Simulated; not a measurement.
C21H28, a nanocrystal cut from hexagonal diamond, 49 atoms. Hardware: 2 threads of AMD EPYC 7R13 on a shared host and a share (18 GiB) of an NVIDIA H100 80GB HBM3.

Single mean-field runs in def2-SVP, def2-TZVP are fitted with def2-universal-jkfit.

Question: How many basis functions does each of these runs have, and roughly what does it cost? PBE-D4/def2-SVP, charge 0 singlet, energy, from earlier orbitals; PBE0-D4/def2-TZVP, charge 1 doublet at the geometry of the charge 0 singlet, energy; PBE0-D4/def2-TZVP, charge 0 singlet, energy and forces, from earlier orbitals; PBE-D4/def2-TZVP, charge -1 doublet at the geometry of the charge 0 singlet, energy, from earlier orbitals; PBE0-D4/def2-SVP, charge 0 singlet, energy, from earlier orbitals; PBE-D4/def2-TZVP, charge 0 singlet, energy, from earlier orbitals; PBE-D4/def2-TZVP, charge 0 triplet at the geometry of the charge 0 singlet, energy, from earlier orbitals; PBE0-D4/def2-TZVP, charge 0 triplet at the geometry of the charge 0 singlet, energy; r2SCAN-D4/def2-TZVP, charge 0 singlet, energy, from earlier orbitals; PBE-D4/def2-TZVP, charge 1 doublet at the geometry of the charge 0 singlet, energy, from earlier orbitals; PBE0-D4/def2-TZVP, charge -1 doublet at the geometry of the charge 0 singlet, energy; PBE-D4/def2-SVP, charge 0 singlet, relaxation, 3 steps.

Answer: Other jobs shared the machine, so times can vary by a factor of up to 3.

```csv
run,functions,fitting or Cholesky vectors,wall time,peak host memory (GiB)
"PBE0-D4/def2-SVP, charge 0 singlet, energy, from earlier orbitals",434,2079,5.5 s,0.86
"PBE-D4/def2-SVP, charge 0 singlet, energy, from earlier orbitals",434,2079,7.5 s,0.86
"PBE-D4/def2-TZVP, charge 0 singlet, energy, from earlier orbitals",819,2079,9 s,1.1
"PBE0-D4/def2-TZVP, charge 0 singlet, energy and forces, from earlier orbitals",819,2079,9.5 s,1.5
"r2SCAN-D4/def2-TZVP, charge 0 singlet, energy, from earlier orbitals",819,2079,10 s,1.1
"PBE-D4/def2-TZVP, charge -1 doublet at the geometry of the charge 0 singlet, energy, from earlier orbitals",819,2079,13 s,1.2
"PBE-D4/def2-SVP, charge 0 singlet, relaxation, 3 steps",434,2079,16 s,0.91
"PBE0-D4/def2-TZVP, charge -1 doublet at the geometry of the charge 0 singlet, energy",819,2079,18 s,1.5
"PBE0-D4/def2-TZVP, charge 1 doublet at the geometry of the charge 0 singlet, energy",819,2079,27 s,1.5
"PBE0-D4/def2-TZVP, charge 0 triplet at the geometry of the charge 0 singlet, energy",819,2079,37 s,1.5
"PBE-D4/def2-TZVP, charge 1 doublet at the geometry of the charge 0 singlet, energy, from earlier orbitals",819,2079,39 s,1.4
"PBE-D4/def2-TZVP, charge 0 triplet at the geometry of the charge 0 singlet, energy, from earlier orbitals",819,2079,43 s,1.4
```
